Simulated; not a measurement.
# Molecular dynamics of C$_{3}$H$_{7}$ClSi

Input:

```yaml
crystal:
  periodic: [false, false, false]
  atoms:
    - { symbol: C, position_ang: [-1.773764, -0.099799, 0.504616] }
    - { symbol: Si, position_ang: [0.069861, -0.083758, 0.783406] }
    - { symbol: C, position_ang: [1.168285, -0.775514, -0.529232] }
    - { symbol: C, position_ang: [1.153084, 0.784792, -0.439046] }
    - { symbol: Cl, position_ang: [0.477542, 1.694542, -1.88702] }
    - { symbol: H, position_ang: [-2.269895, 0.669866, 1.107359] }
    - { symbol: H, position_ang: [-2.212405, -1.069772, 0.767423] }
    - { symbol: H, position_ang: [-1.99312, 0.100867, -0.550283] }
    - { symbol: H, position_ang: [0.531616, -0.095491, 2.153504] }
    - { symbol: H, position_ang: [0.694708, -1.18782, -1.424778] }
    - { symbol: H, position_ang: [2.130601, -1.248338, -0.312294] }
    - { symbol: H, position_ang: [2.100587, 1.255225, -0.139654] }
magnetization:
  spin_polarized: true
basis:
  gaussian: { orbitals: STO-3G }
hamiltonian:
  xc: r2scan
md:
  timestep: 0.5
  n_steps: 110
  ensemble: nvt_langevin
  temperature: 200.0
  initial_velocities: maxwell_boltzmann
  seed: 45549
  friction: 0.02
```

Launched with:

```bash
$ dft run input.yaml --threads 1 --pin off --max-ram 2048MiB --backend cpu --events-out ev --progress --plain --runs-dir out
```

It starts from a relaxed structure.

Output, in part (one step line in 2, the closing report, with atoms numbered from 0):

```
md step     0: t =     0.00 fs  T =   183.3 K  F+E_penalty+E_count = -23356.49178261 eV  E_kin = 0.284372 eV  (25 SCF iters)
md step     2: t =     1.00 fs  T =   154.8 K  F+E_penalty+E_count = -23356.47442625 eV  E_kin = 0.240097 eV  (23 SCF iters)
md step     4: t =     2.00 fs  T =   139.2 K  F+E_penalty+E_count = -23356.43586681 eV  E_kin = 0.215840 eV  (23 SCF iters)
md step     6: t =     3.00 fs  T =   121.2 K  F+E_penalty+E_count = -23356.41632564 eV  E_kin = 0.188038 eV  (23 SCF iters)
md step     8: t =     4.00 fs  T =   139.2 K  F+E_penalty+E_count = -23356.42668858 eV  E_kin = 0.215917 eV  (23 SCF iters)
md step    10: t =     5.00 fs  T =   145.1 K  F+E_penalty+E_count = -23356.42041390 eV  E_kin = 0.225062 eV  (23 SCF iters)
md step    12: t =     6.00 fs  T =   101.3 K  F+E_penalty+E_count = -23356.37431301 eV  E_kin = 0.157104 eV  (23 SCF iters)
md step    14: t =     7.00 fs  T =    78.1 K  F+E_penalty+E_count = -23356.33404497 eV  E_kin = 0.121099 eV  (23 SCF iters)
md step    16: t =     8.00 fs  T =    80.2 K  F+E_penalty+E_count = -23356.33638977 eV  E_kin = 0.124367 eV  (23 SCF iters)
md step    18: t =     9.00 fs  T =   115.1 K  F+E_penalty+E_count = -23356.36342930 eV  E_kin = 0.178534 eV  (23 SCF iters)
md step    20: t =    10.00 fs  T =   115.4 K  F+E_penalty+E_count = -23356.36477119 eV  E_kin = 0.178978 eV  (23 SCF iters)
md step    22: t =    11.00 fs  T =    89.8 K  F+E_penalty+E_count = -23356.33517461 eV  E_kin = 0.139279 eV  (23 SCF iters)
md step    24: t =    12.00 fs  T =    77.2 K  F+E_penalty+E_count = -23356.31544932 eV  E_kin = 0.119732 eV  (23 SCF iters)
md step    26: t =    13.00 fs  T =    84.2 K  F+E_penalty+E_count = -23356.33240492 eV  E_kin = 0.130615 eV  (22 SCF iters)
md step    28: t =    14.00 fs  T =   105.7 K  F+E_penalty+E_count = -23356.35938522 eV  E_kin = 0.163950 eV  (23 SCF iters)
md step    30: t =    15.00 fs  T =   108.9 K  F+E_penalty+E_count = -23356.34589918 eV  E_kin = 0.168950 eV  (23 SCF iters)
md step    32: t =    16.00 fs  T =    90.3 K  F+E_penalty+E_count = -23356.31068757 eV  E_kin = 0.140035 eV  (23 SCF iters)
md step    34: t =    17.00 fs  T =    94.0 K  F+E_penalty+E_count = -23356.30432326 eV  E_kin = 0.145850 eV  (23 SCF iters)
md step    36: t =    18.00 fs  T =   110.3 K  F+E_penalty+E_count = -23356.33437153 eV  E_kin = 0.171111 eV  (23 SCF iters)
md step    38: t =    19.00 fs  T =   134.3 K  F+E_penalty+E_count = -23356.35565352 eV  E_kin = 0.208299 eV  (23 SCF iters)
md step    40: t =    20.00 fs  T =   119.7 K  F+E_penalty+E_count = -23356.34995361 eV  E_kin = 0.185634 eV  (23 SCF iters)
md step    42: t =    21.00 fs  T =   108.7 K  F+E_penalty+E_count = -23356.34000271 eV  E_kin = 0.168603 eV  (23 SCF iters)
md step    44: t =    22.00 fs  T =   103.4 K  F+E_penalty+E_count = -23356.34397219 eV  E_kin = 0.160463 eV  (25 SCF iters)
md step    46: t =    23.00 fs  T =   133.9 K  F+E_penalty+E_count = -23356.36448377 eV  E_kin = 0.207665 eV  (23 SCF iters)
md step    48: t =    24.00 fs  T =   133.1 K  F+E_penalty+E_count = -23356.36924702 eV  E_kin = 0.206409 eV  (24 SCF iters)
md step    50: t =    25.00 fs  T =    98.7 K  F+E_penalty+E_count = -23356.33691499 eV  E_kin = 0.153128 eV  (23 SCF iters)
md step    52: t =    26.00 fs  T =    96.8 K  F+E_penalty+E_count = -23356.31610825 eV  E_kin = 0.150112 eV  (23 SCF iters)
md step    54: t =    27.00 fs  T =   107.4 K  F+E_penalty+E_count = -23356.33761645 eV  E_kin = 0.166571 eV  (23 SCF iters)
md step    56: t =    28.00 fs  T =   138.9 K  F+E_penalty+E_count = -23356.37016615 eV  E_kin = 0.215442 eV  (23 SCF iters)
md step    58: t =    29.00 fs  T =   151.4 K  F+E_penalty+E_count = -23356.36729374 eV  E_kin = 0.234779 eV  (23 SCF iters)
md step    60: t =    30.00 fs  T =   144.1 K  F+E_penalty+E_count = -23356.33162260 eV  E_kin = 0.223592 eV  (23 SCF iters)
md step    62: t =    31.00 fs  T =   115.2 K  F+E_penalty+E_count = -23356.30814407 eV  E_kin = 0.178744 eV  (23 SCF iters)
md step    64: t =    32.00 fs  T =   148.1 K  F+E_penalty+E_count = -23356.32706301 eV  E_kin = 0.229663 eV  (23 SCF iters)
md step    66: t =    33.00 fs  T =   153.3 K  F+E_penalty+E_count = -23356.33978535 eV  E_kin = 0.237787 eV  (26 SCF iters)
md step    68: t =    34.00 fs  T =   147.6 K  F+E_penalty+E_count = -23356.30907541 eV  E_kin = 0.228870 eV  (23 SCF iters)
md step    70: t =    35.00 fs  T =   125.7 K  F+E_penalty+E_count = -23356.27597661 eV  E_kin = 0.194943 eV  (23 SCF iters)
md step    72: t =    36.00 fs  T =   131.7 K  F+E_penalty+E_count = -23356.27706903 eV  E_kin = 0.204253 eV  (23 SCF iters)
md step    74: t =    37.00 fs  T =   133.9 K  F+E_penalty+E_count = -23356.29410822 eV  E_kin = 0.207627 eV  (23 SCF iters)
md step    76: t =    38.00 fs  T =   139.4 K  F+E_penalty+E_count = -23356.30920318 eV  E_kin = 0.216243 eV  (23 SCF iters)
md step    78: t =    39.00 fs  T =   154.6 K  F+E_penalty+E_count = -23356.31042215 eV  E_kin = 0.239774 eV  (23 SCF iters)
md step    80: t =    40.00 fs  T =   147.4 K  F+E_penalty+E_count = -23356.30147335 eV  E_kin = 0.228565 eV  (24 SCF iters)
md step    82: t =    41.00 fs  T =   156.5 K  F+E_penalty+E_count = -23356.31722784 eV  E_kin = 0.242673 eV  (24 SCF iters)
md step    84: t =    42.00 fs  T =   175.4 K  F+E_penalty+E_count = -23356.34827960 eV  E_kin = 0.272064 eV  (23 SCF iters)
md step    86: t =    43.00 fs  T =   167.7 K  F+E_penalty+E_count = -23356.36457184 eV  E_kin = 0.260166 eV  (24 SCF iters)
md step    88: t =    44.00 fs  T =   157.8 K  F+E_penalty+E_count = -23356.34425562 eV  E_kin = 0.244699 eV  (24 SCF iters)
md step    90: t =    45.00 fs  T =   151.7 K  F+E_penalty+E_count = -23356.32046565 eV  E_kin = 0.235284 eV  (23 SCF iters)
md step    92: t =    46.00 fs  T =   155.3 K  F+E_penalty+E_count = -23356.31066136 eV  E_kin = 0.240812 eV  (23 SCF iters)
md step    94: t =    47.00 fs  T =   171.3 K  F+E_penalty+E_count = -23356.32142707 eV  E_kin = 0.265670 eV  (23 SCF iters)
md step    96: t =    48.00 fs  T =   174.1 K  F+E_penalty+E_count = -23356.32777841 eV  E_kin = 0.270048 eV  (24 SCF iters)
md step    98: t =    49.00 fs  T =   169.2 K  F+E_penalty+E_count = -23356.31334998 eV  E_kin = 0.262516 eV  (23 SCF iters)
md step   100: t =    50.00 fs  T =   171.3 K  F+E_penalty+E_count = -23356.29100891 eV  E_kin = 0.265715 eV  (23 SCF iters)
md step   102: t =    51.00 fs  T =   148.7 K  F+E_penalty+E_count = -23356.29362944 eV  E_kin = 0.230648 eV  (23 SCF iters)
md step   104: t =    52.00 fs  T =   152.2 K  F+E_penalty+E_count = -23356.31135730 eV  E_kin = 0.236088 eV  (24 SCF iters)
md step   106: t =    53.00 fs  T =   153.0 K  F+E_penalty+E_count = -23356.31574195 eV  E_kin = 0.237270 eV  (24 SCF iters)
md step   108: t =    54.00 fs  T =   143.3 K  F+E_penalty+E_count = -23356.31335197 eV  E_kin = 0.222332 eV  (24 SCF iters)
md step   110: t =    55.00 fs  T =   114.0 K  F+E_penalty+E_count = -23356.29711481 eV  E_kin = 0.176829 eV  (26 SCF iters)
Total energy: -23356.29712200 eV, -858.3280877668 hartree
Atom 0 at    -1.821831    -0.233799     0.386502 Å, force    -0.266327     0.777472    -0.728764 eV/Å
Atom 1 at     0.021603    -0.101639     0.738677 Å, force     0.504499    -0.107771    -0.589653 eV/Å
Atom 2 at     1.204499    -0.849548    -0.524108 Å, force    -0.981945     1.428986     0.649429 eV/Å
Atom 3 at     1.195119     0.723139    -0.468480 Å, force     0.047597    -0.191950     0.502699 eV/Å
Atom 4 at     0.620242     1.684867    -1.911903 Å, force    -0.229893    -0.019801    -0.397738 eV/Å
Atom 5 at    -2.511096     0.555319     0.825078 Å, force     1.205202    -0.845187    -0.645492 eV/Å
Atom 6 at    -2.192314    -1.203521     0.697473 Å, force    -0.144443    -0.502737     0.511796 eV/Å
Atom 7 at    -1.910190    -0.262521    -0.720090 Å, force    -0.278815     0.473672     0.474014 eV/Å
Atom 8 at     0.394872    -0.127344     2.126343 Å, force     0.171177     0.042423     0.214925 eV/Å
Atom 9 at     0.778077    -1.251835    -1.426316 Å, force    -0.296574    -0.442684    -0.600231 eV/Å
Atom 10 at     2.166861    -1.263521    -0.278388 Å, force     0.553608    -0.499058     0.253860 eV/Å
Atom 11 at     2.164872     1.170712    -0.185159 Å, force    -0.284085    -0.113366     0.355157 eV/Å
Dipole moment:    -0.102636    -0.350267     0.519246 e Å
```

The run went to its last step. The mean temperature of the second half is 25 % below the set value. A run of 0.055 ps of so small a system gives no equilibrium averages. Limits of this set-up: minimal basis.

The same pairs are bonded in the first frame and the last. Pairs count as bonded within 1.25 times the sum of covalent radii (0.12 Å more for H–H).

Last frame:

```xyz
12
Properties=species:S:1:pos:R:3
C -1.822 -0.234 0.387
Si 0.022 -0.102 0.739
C 1.204 -0.850 -0.524
C 1.195 0.723 -0.469
Cl 0.620 1.685 -1.912
H -2.511 0.555 0.825
H -2.192 -1.204 0.698
H -1.910 -0.263 -0.720
H 0.395 -0.127 2.126
H 0.778 -1.252 -1.426
H 2.167 -1.264 -0.278
H 2.165 1.171 -0.185
```

The run took 13 min on 1 thread of Arm Neoverse V1, with other jobs on the host, peak memory 0.18 GiB.
